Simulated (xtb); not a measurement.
HO2S, SMILES `O=[SH+]=O` with one electron removed (charge 2, multiplicity 2), GFN2-xTB run with xtb. The geometry optimisation failed because the SCF did not converge at a later geometry. The levels and energies printed below belong to the starting geometry, not to a relaxed structure.

```
xtb start.xyz --ohess tight --gfn 2 --chrg 2 --uhf 1 --iterations 400

# start.xyz
4

O     -0.642284    -1.301779    -0.009588
S     -0.074274     0.001277    -0.000476
O     -0.597215     1.323095     0.001392
H      1.313773    -0.022595     0.008672
```

The last lines of the output:

```
         8        2.0000           -1.0475873             -28.5063
         9        1.0000           -1.0255300             -27.9061 (HOMO)
        10                         -0.8482088             -23.0809 (LUMO)
        11                         -0.8252011             -22.4549
        12                         -0.5752993             -15.6547
        13                         -0.5723824             -15.5753
        14                         -0.5425686             -14.7640
       ...                                ...                  ...
        18                          0.5811993              15.8152
      -------------------------------------------------------------
                  HL-Gap            0.1773212 Eh            4.8252 eV
             Fermi-level           -0.9867140 Eh          -26.8499 eV


         :::::::::::::::::::::::::::::::::::::::::::::::::::::
         ::                     SUMMARY                     ::
         :::::::::::::::::::::::::::::::::::::::::::::::::::::
         :: total energy             -10.395921479520 Eh    ::
         :: gradient norm              0.081599948318 Eh/a0 ::
         :: HOMO-LUMO gap              4.825155093063 eV    ::
         ::.................................................::
         :: SCC energy               -10.453041741888 Eh    ::
         :: -> isotropic ES            0.573713993253 Eh    ::
         :: -> anisotropic ES         -0.001349397227 Eh    ::
         :: -> anisotropic XC          0.008743459442 Eh    ::
         :: -> dispersion             -0.001071332101 Eh    ::
         :: repulsion energy           0.057120262368 Eh    ::
         :: add. restraining           0.000000000000 Eh    ::
         :: total charge               2.000000000000 e     ::
         :::::::::::::::::::::::::::::::::::::::::::::::::::::

last geometry written to: xtblast.xyz

########################################################################
[ERROR] Program stopped due to fatal error
-7- Geometry optimization failed
-6- xtb_geoopt: Trying to recover from failed geometry optimization
-5- xtb_geoopt: Geometry optimization did not converge
-4- optimizer_ancopt: Could not relax/optimize structure
-3- optimizer_relax: SCF not converged, aborting...
-2- xtb_calculator_singlepoint: Electronic structure method terminated
-1- scf: Self consistent charge iterator did not converge
########################################################################
```
